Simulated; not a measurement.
The same group exchange along the group B, Al, In.

Computed with an electronic-structure code on PBE0-D4/def2-TZVP structures; ΔE is electronic, products minus reactants. CBS: MP2 limit from def2 TZ/QZ plus the TZ coupled-cluster correction, frozen cores. DFT in def2-TZVPP. def2 core potentials past Kr. For In outer-core shells are correlated without core-valence functions, which leaves a few kJ/mol of doubt a bond. One conformer a species, not always the lowest.

```
                                                     reaction  ωB97M-V (eV)  r2SCAN-D4 (eV)
                  `COB(F)F` + `CCOC=O` → `CCOB(F)F` + `COC=O`         -0.03           -0.03
`C[O][Al]([F])[F]` + `CCOC=O` → `CC[O][Al]([F])[F]` + `COC=O`         -0.03           -0.03
`C[O][In]([F])[F]` + `CCOC=O` → `CC[O][In]([F])[F]` + `COC=O`         -0.09           -0.10
```

Q: Give the CCSD(T)/CBS values in the same order. (Estimate.)

A: the program gave: -0.02, -0.02, -0.10 eV.

Largest T1 diagnostic: 0.017, for `C[O][In]([F])[F]`.

Wall times of runs on species here (8 to 11 atoms): PBE0-D4/def2-TZVPP single point (8 runs), 1.6 to 4.5 s each; CCSD(T)/def2-TZVPP single point (8 runs), 41 s to 9.4 min each. They ran on 2 to 4 threads of Arm Neoverse N1 or Arm Neoverse V2 (where recorded). Some hosts were shared, and the program was a development build.
